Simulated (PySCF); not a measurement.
PySCF was given this input:
```python
from pyscf import gto, scf, dft

mol = gto.Mole()
mol.atom = '''
    O    -0.00000000   -0.00000000   -0.97801093
    S     0.00000000    0.00000000    0.48900547
'''
mol.basis = 'def2-tzvp'
mol.spin = 2
mol.verbose = 4
mol.build()

mf = dft.UKS(mol)
mf.xc = 'camb3lyp'
mf = mf.density_fit(auxbasis='def2-universal-jkfit')
mf.kernel()
```

Problem. What is the computed Mulliken (on the basis functions themselves) charges in atom order (DF-CAMB3LYP/def2-TZVP run with PySCF)?

Solution. O1 -0.29, S2 0.29

Problem. Give the HOMO energy at the level DF-CAMB3LYP/def2-TZVP.

Solution. -8.90 eV

These values belong to the state on which the SCF converged, which isn't shown to be the lowest.
